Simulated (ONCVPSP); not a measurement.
**Transferability test, ONCV potential for niobium**

niobium (Nb), optimised norm-conserving Vanderbilt (ONCV), made with ONCVPSP 4.0.1 (PBE, scalar-relativistic). Core [Ar] 3d10, reference 4s2 4p6 4d4 5s1. Waves: 4s+5s: rc 2.10 bohr, ncon 3, nbas 6, qcut 5.6 1/bohr, 2 projectors; 4p: rc 2.15 bohr, ncon 4, nbas 8, qcut 5 1/bohr, 2 projectors, debl 3.5 Ha; 4d: rc 2.80 bohr, ncon 4, nbas 9, qcut 5 1/bohr, 2 projectors, debl 1.9 Ha. Local part: polynomial inside 2.05 bohr (lpopt 5, dvloc0 1 Ha). Core correction: Teter function, fcfact 3, rcfact 1.55.

Energies are relative to the spin-unpolarised reference configuration 4s2 4p6 4d4 5s1; without spin polarisation the order of configurations can differ from experiment. Not all tests gave a result: 1 of 4 tests not solved or not reliable.

```
valence configuration  charge  ΔE all-electron (eV)  error AE − PS (meV)
      4s2 4p6 4d4 5s0      +1                 6.637                 -1.0
      4s2 4p6 4d3 5s0      +2                20.678                 +2.2
    4s2 4p6 4d4 5s0.5    +0.5                 2.638                 -0.2
```

The ONCVPSP run behind this took 6.7 s of wall time on one thread (processor not recorded).
